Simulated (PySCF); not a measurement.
One of the candidates below gave these computed data.

All candidates are C7H8.

| technique | computed result |
| --- | --- |
| 1H NMR | chemical shifts (computed TMS as zero) by class: 7.53 (1 H), 3.99 (1 H), 2.10 (1 H), 1.86 (1 H), 1.18 (3 H), 0.58 (1 H) ppm [GIAO PBE0/pcSseg-1] |
| Triplet | lowest triplet excitation (Tamm–Dancoff): 3.03 eV [TDA PBE0/def2-SVPD] |
| UV, strongest line | among the 6 lowest singlet transitions: S2 at 5.01 eV (247 nm, f = 0.157) [TDDFT PBE0/def2-SVPD] |
| 13C NMR | chemical shifts (computed TMS as zero) by class: 132.0 (1 C), 120.7 (1 C), 107.9 (1 C), 77.8 (1 C), 36.7 (1 C), 29.2 (1 C), 15.3 (1 C) ppm [GIAO PBE0/pcSseg-1] |
| Rotational structure | rotational constants A, B, C: 4.233, 1.878, 1.376 GHz [GFN2-xTB] |
| UV, first state | lowest singlet excitation: 4.64 eV (267 nm, f = 0.000) [TDDFT PBE0/def2-SVPD] |
| Polarisability | 83.0 au [PBE0/def2-SVPD] |

Electronic properties: PySCF, gas phase, density fitting. Levels stand in brackets. The structure is a single GFN2-xTB conformer in the gas phase; no vibrational or solvent corrections. Each NMR value is the plain mean over a class of atoms that symmetry, rotation or inversion makes alike.

**Question.** Which candidate is it?
A. `C1=CC2(C=C1)CC2`
B. `CC#C[C@@H]1[C@H]2C[C@@H]12`
C. `C#CC1=C[C@H]1CC`
D. `C=C(C)C1=CC1=C`
E. `C#C/C=C(/C)C=C`

**Answer.** C. It is `C#CC1=C[C@H]1CC`. Numbering: `[CH:1]#[C:2][C:3]1=[CH:4][C@H:5]1[CH2:6][CH3:7]`. Its formula, C7H8, gives 4 degrees of unsaturation: 1 ring and 3 π bonds in the structure found. 7 carbons fall into 7 classes; from least to most shielded: alkene CH carbon [C4] (132.0 ppm), fully substituted alkene carbon [C3] (120.7 ppm), terminal alkyne carbon [C1] (107.9 ppm), alkyne carbon [C2] (77.8 ppm), chain CH2 carbon [C6] (36.7 ppm), allylic carbon [C5] (29.2 ppm), methyl carbon [C7] (15.3 ppm). Hydrogen classes from least to most shielded: 1 H on an alkene CH carbon, C4 (7.53 ppm), 1 H on a terminal alkyne carbon, C1 (3.99 ppm), 1 H on a chain CH2 carbon, C6 (2.10 ppm), 1 H on an allylic carbon, C5 (1.86 ppm), 3 H on a methyl carbon, C7 (1.18 ppm), 1 H on a chain CH2 carbon, C6 (0.58 ppm). S1 is mainly HOMO−1→LUMO (weight 0.98); the largest Löwdin shares of the orbital it empties are 0.28 on the terminal alkyne carbon, 0.23 on the alkyne carbon, 0.15 on the allylic carbon and 0.12 on the fully substituted alkene carbon, of the orbital it fills 0.29 on the alkene CH carbon, 0.21 on the fully substituted alkene carbon, 0.20 on the terminal alkyne carbon and 0.15 on the alkyne carbon. The optimised geometry has point group C1 and is an asymmetric top.

The others, at the same levels:
- `CC#C[C@@H]1[C@H]2C[C@@H]12` fails: it has 6 carbon classes against 7; its computed 13C shifts are 84.7 (1 C), 79.6 (1 C), 30.5 (1 C), 26.4 (1 C), 7.6 (2 C), 4.7 (1 C) ppm, 1H shifts are 1.97 (2 H), 1.93 (3 H), 0.98 (1 H), 0.96 (1 H), 0.15 (1 H) ppm and lowest singlet excitation is 6.44 eV (193 nm, f = 0.000) (against 4.64 eV).
- `C1=CC2(C=C1)CC2` fails: it has 4 carbon classes against 7; its computed 13C shifts are 147.6 (2 C), 136.7 (2 C), 41.3 (1 C), 15.0 (2 C) ppm, 1H shifts are 6.72 (2 H), 6.30 (2 H), 1.55 (4 H) ppm and rotational constant A is 6.241 GHz (against 4.233 GHz).
- `C=C(C)C1=CC1=C` fails: its computed 13C shifts are 147.7 (1 C), 137.1 (1 C), 135.5 (1 C), 133.3 (1 C), 125.4 (1 C), 66.0 (1 C), 23.3 (1 C) ppm, 1H shifts are 7.80 (1 H), 6.09 (1 H), 5.91 (1 H), 4.08 (1 H), 4.05 (1 H), 2.19 (3 H) ppm and lowest singlet excitation is 3.61 eV (343 nm, f = 0.098) (against 4.64 eV).
- `C#C/C=C(/C)C=C` fails: its computed 13C shifts are 156.8 (1 C), 143.7 (1 C), 123.2 (1 C), 115.8 (1 C), 94.7 (1 C), 85.3 (1 C), 21.3 (1 C) ppm, 1H shifts are 7.62 (1 H), 5.68 (1 H), 5.64 (1 H), 5.59 (1 H), 3.08 (1 H), 1.98 (3 H) ppm and lowest triplet excitation (Tamm–Dancoff) is 2.68 eV (against 3.03 eV).

Each candidate is one conformer, not necessarily the lowest. The conformers computed, where there is a choice (atom-mapped SMILES and torsion angles):
- `[CH:1]#[C:2][C:3]1=[CH:4][C@H:5]1[CH2:6][CH3:7]`: C4–C5–C6–C7 144°
- `[CH2:1]=[C:2]([CH3:3])[C:4]1=[CH:5][C:6]1=[CH2:7]`: C1–C2–C4–C5 179°
- `[CH:1]#[C:2]/[CH:3]=[C:4](/[CH3:5])[CH:6]=[CH2:7]`: C3–C4–C6–C7 180°

Time and hardware: 10 timed runs behind this (inputs of 15 atoms) needed 14 to 54 s of wall time each (median 26 s), on one thread of various Arm Neoverse processors (where recorded). For example: PBE0/pcSseg-1 NMR shielding (5 runs), 14 to 34 s each; TDDFT PBE0/def2-SVPD (4 runs), 21 to 54 s each. This isn't a like-for-like benchmark. Some hosts were shared, so the times are rough.
